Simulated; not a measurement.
Species: Ra XVII. Configuration: [Xe] 4f14 5d4 (the NIST ground configuration). All-electron calculation, Dirac Kohn-Sham, LB94 model potential, spin-unpolarised, spherical densities, finite nucleus; open shells fill j = l - 1/2 first; Fermi nuclear charge, rms radius 5.7211 fm. Program: a radial shooting solver on a logarithmic mesh with Libxc functionals.

Normalised radial functions P(r) = r R(r) (large component), r in bohr:

r	4f5/2
0.0008699	0.0000
0.0009966	0.0000
0.001151	0.0000
0.001319	0.0000
0.001523	0.0000
0.001745	0.0000
0.002015	0.0000
0.002309	0.0000
0.002666	0.0000
0.003055	0.0000
0.003528	0.0000
0.004074	0.0000
0.004668	0.0000
0.00539	0.0000
0.006176	0.0001
0.007132	0.0001
0.008171	0.0002
0.009437	0.0003
0.01081	0.0004
0.01249	0.0007
0.01431	0.0012
0.01652	0.0019
0.01893	0.0031
0.02186	0.0051
0.02525	0.0082
0.02892	0.0129
0.0334	0.0205
0.03827	0.0316
0.0442	0.0492
0.05063	0.0738
0.05848	0.1117
0.067	0.1623
0.07737	0.2362
0.08864	0.3295
0.1024	0.4571
0.1182	0.6163
0.1355	0.7937
0.1564	1.0024
0.1792	1.2057
0.207	1.4065
0.2371	1.5601
0.2739	1.6616
0.3138	1.6832
0.3624	1.6192
0.4151	1.4800
0.4794	1.2652
0.5493	1.0231
0.6344	0.7582
0.7326	0.5164
0.8394	0.3298
0.9694	0.1850
1.111	0.0957
1.283	0.0415
1.469	0.0161
1.697	0.0049
1.944	0.0013
2.245	0.0002
2.572	0.0000
2.971	0.0000
3.404	0.0000
3.931	0.0000

4f5/2: eigenvalue -594.48 eV, 0 radial nodes, <r> = 0.380 bohr, 90 % of the charge inside 0.591 bohr.

Time and hardware: the calculation behind this took 0.25 s of wall time on one thread (processor not recorded).
